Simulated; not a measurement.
C₃H₇O, charge -1, singlet, at a GFN2-xTB geometry (a state made from the parent by changing its charge) (a gas-phase anion, which may not be bound at this level); CCSD(T)/STO-3G.

Here is a job for the program.
Input:
```yaml
crystal:
  periodic: [false, false, false]
  atoms:
    - {symbol: C, position_ang: [-1.12756485, -0.86254640, -0.00779438]}
    - {symbol: C, position_ang: [-0.07437412, 0.29509857, -0.23654507]}
    - {symbol: C, position_ang: [1.33993498, -0.41286726, -0.22263065]}
    - {symbol: O, position_ang: [-0.18679928, 1.30115493, 0.57799842]}
    - {symbol: H, position_ang: [-0.98941245, -1.28728552, 0.98628130]}
    - {symbol: H, position_ang: [-1.02648925, -1.65506640, -0.75421189]}
    - {symbol: H, position_ang: [-2.13317199, -0.44792335, -0.06537123]}
    - {symbol: H, position_ang: [-0.22350034, 0.57876120, -1.35559147]}
    - {symbol: H, position_ang: [1.52767070, -0.82857028, 0.76712799]}
    - {symbol: H, position_ang: [1.39943842, -1.21296341, -0.96542862]}
    - {symbol: H, position_ang: [2.11188314, 0.32569888, -0.43497280]}
basis:
  gaussian:
    orbitals: STO-3G
total_charge: -1
magnetization: {spin_polarized: false}
correlation: {method: ccsd_t}
```

The log (banner, timings and long lists left out):

```
Functional definition: HF
387 factors; integrals over basis functions are off by at most 3.1e-5 eV
mean field evaluation 1: about -5162.7243 eV, gradient 3.3e1 eV
mean field evaluation 2: about -5162.9873 eV, gradient 3.4e1 eV
mean field evaluation 4: about -5166.8184 eV, gradient 2.6e0 eV
mean field evaluation 8: about -5166.8514 eV, gradient 4.6e-2 eV
mean field evaluation 16: about -5166.5689 eV, gradient 5.0e-1 eV
mean field -5166.85143331 eV, -189.8782879565 hartree, gradient 2.3e-6 eV, S^2 0.000000; 0 other end points of the search recorded, 0 dependent functions left out
4 core orbitals not correlated
reference -5166.85143331 eV, -189.8782879565 hartree; 13, 13 occupied and 10, 10 virtual orbitals, 387 factors
second order -5.12057901 eV of doubles, -0.00000000 eV of singles
cycle   1  -6.04669823 eV  change   -9.3e-1 eV  update   9.7e-2
cycle   2  -6.48492232 eV  change   -4.4e-1 eV  update   3.2e-2
cycle   3  -6.62518723 eV  change   -1.4e-1 eV  update   1.8e-2
cycle   4  -6.63002543 eV  change   -4.8e-3 eV  update   3.7e-3
cycle   5  -6.62845888 eV  change    1.6e-3 eV  update   1.1e-3
cycle   6  -6.62782483 eV  change    6.3e-4 eV  update   4.1e-4
cycle   7  -6.62759762 eV  change    2.3e-4 eV  update   1.1e-4
cycle   8  -6.62750757 eV  change    9.0e-5 eV  update   4.3e-5
cycle   9  -6.62750954 eV  change   -2.0e-6 eV  update   9.4e-6
perturbative correction -0.13755415 eV, -0.0050550218 hartree
Total energy: -5173.61649700 eV, -190.1268994616 hartree
```
